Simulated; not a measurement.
Fractional charge and spin in the 6s shell of nobelium: the spin-up occupation runs from 0 to 1 and the spin-down occupation from 0 to 1; the fullest corner is No3+, [Xe] 4f14 5d10 5f(up 6.5, down 6.5) 6p6 6s(up 1, down 1). All-electron calculation, scalar-relativistic Kohn-Sham, PBE, spin-polarised, spherical densities, finite nucleus; Fermi nuclear charge, rms radius of each element as measured or else 0.836 A^(1/3) + 0.57 fm. Program: a radial shooting solver on a logarithmic mesh with Libxc functionals. Energy (eV) minus the two flat planes that join the four corners (they meet along the diagonal where the two added fractions sum to one electron); zero is where a piecewise linear energy would lie.

\begin{tabular}{lrrr}
down \ up & 0 & 0.5 & 1 \\ \hline
0 & 0.000 & -2.023 & 0.000 \\
0.5 & -2.023 & 0.209 & -1.938 \\
1 & 0.000 & -1.938 & 0.000 \\
\end{tabular}

Corners above the fullest one (they belong to No4+ and the next ion): (up 1, down 0) 101.64 eV, (up 0, down 1) 101.64 eV, (up 0, down 0) 219.96 eV. With half an added electron in each spin the energy lies 0.209 eV from the planes, and with half an added electron in spin up alone -2.023 eV. The planes are only a guide here: the flat-plane condition holds for ground states with one frontier orbital, while this shell lies below other occupied shells, so the corners above the fullest one are inner-hole states and not the ground states of those ions.

Cost: 6 timed runs behind this took 0.42 to 0.46 s of wall time each (median 0.43 s), on one thread (processor not recorded).
